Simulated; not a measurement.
Ideal-gas functions of `O=CC(F)[TeH]` at 400 K and 1 bar, from a frequency run at PBE0-D4/def2-TZVP.

Molar mass 189.64 g/mol, point group C1 (symmetry number 1), electronic degeneracy 1, moments of inertia 86.676, 355.507, 411.732 u Å². Harmonic wavenumbers (cm⁻¹, unscaled): 100, 196, 252, 267, 288, 508, 669, 784, 892, 984, 1122, 1193, 1350, 1398, 1838, 2160, 2928, 3070.

Use S(trans) = R[1.5 ln M + 2.5 ln T − 1.1517]; rotational temperatures θ = 24.2544 K / I; S(rot) = R[ln(√π/σ · √(T³/θAθBθC)) + 1.5]; for each mode x = 1.438777 ν̃/T, S = R[x/(eˣ − 1) − ln(1 − e⁻ˣ)] and H = RT x/(eˣ − 1); 1 cm⁻¹ = 0.0119627 kJ/mol; R = 8.31446 J/(mol·K).

Q: By hand: the entropy, in J/(mol·K).

A: Translation 180.4. Rotation: θ = 0.2798, 0.0682, 0.0589 K, giving 120.2. Vibration, mode by mode: 16.86, 11.39, 9.41, 8.96, 8.38, 4.37, 2.77, 2.00, 1.47, 1.12, 0.75, 0.61, 0.38, 0.33, 0.09, 0.03, 0.00, 0.00, in all 68.9. Electronic 0.0. Sum 369.5 J/(mol·K).

Q: By hand: H − E and G − E in kJ/mol, counted from the electronic energy.

A: Zero-point energy ½ × 19999 × 0.0119627 = 119.6; thermal vibration 15.0; translation, rotation and pV give 4 RT = 13.3. H − E = 147.9 kJ/mol, and G − E = 147.9 − 400 × 369.5/1000 = 0.1 kJ/mol.

Vibration gives 19 % of the entropy, 16.9 J/(mol·K) of it from the mode under 150 cm⁻¹: soft modes count most, and the harmonic formula is weakest for them. The sum counts one conformer and one mirror image; others add a mixing term.

Wall-clock times of runs on this molecule (8 atoms): PBE0-D4/def2-TZVP relaxation, 36 s; PBE0-D4/def2-TZVP vibrational analysis, 88 s. They ran on 4 threads of Arm Neoverse V2. The hosts were shared with other jobs. The program was a development build.
